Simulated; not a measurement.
The nuclear charge of neutral hassium is varied continuously with 108 electrons held in [Rn] 5f14 6d6 7s2. Method: Dirac Kohn-Sham, PBEsol, spin-unpolarised, spherical densities, point nucleus; open shells fill j = l - 1/2 first; computed with a radial shooting solver on a logarithmic mesh with Libxc functionals. By the Hellmann-Feynman theorem dE/dZ = E(electron-nucleus)/Z, the electronic potential at the nucleus.

Z       E (hartree)  E(electron-nucleus)/Z (hartree)   HOMO  e(HOMO) (eV)  <r> HOMO (bohr)
107.75  -42683.1610                         -1084.98  6d5/2        -2.076            2.306
108     -42955.1197                         -1090.69  6d5/2        -4.155            2.208
108.25  -43228.5099                         -1096.44  6d5/2        -6.402            2.128
108.5   -43503.3425                         -1102.23  6d5/2        -8.796            2.061
108.75  -43779.6282                         -1108.06  6d5/2       -11.324            2.002
109     -44057.3785                         -1113.95  6d5/2       -13.975            1.950

The central difference of E at Z = 108 is -1090.698 hartree, to compare with the third column; the second derivative is -22.9 hartree.

Run times: 6 timed runs behind this took 0.16 to 0.17 s of wall time each (median 0.17 s), on one thread (processor not recorded).
